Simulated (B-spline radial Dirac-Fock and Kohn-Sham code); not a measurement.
# What relativity does to the binding energies of Np⁶¹⁺

System: the Np⁶¹⁺ ion, [Ar] 3d10 4s2 4p2.

Both columns are ΔSCF binding energies of the configuration average from a B-spline atomic structure program: non-relativistic Hartree-Fock with a point nucleus, and Dirac-Fock with a finite nucleus and the Coulomb interaction alone, averaged over the two j levels with weights 2j+1.

```tsv
shell	Hartree-Fock (eV)	Dirac-Fock (eV)	shift (eV)	shift (%)
1s	107036.1	123214.8	+16178.72	+15.12
2s	21725.2	26259.6	+4534.36	+20.87
2p	21130.9	22738.5	+1607.64	+7.61
3s	8036.5	9292.4	+1255.92	+15.63
3p	7755.9	8273.7	+517.89	+6.68
3d	7255.1	7281.0	+25.91	+0.36
4s	4055.2	4517.4	+462.18	+11.40
4p	3938.0	4143.3	+205.26	+5.21
```

Relativity binds 1s, 2s, 2p, 3s, 3p, 3d, 4s, 4p more strongly, among those listed most of all 2s in relative terms.

Values without a named source are computed, but for edge energies of neutral atoms, which are taken from tables.
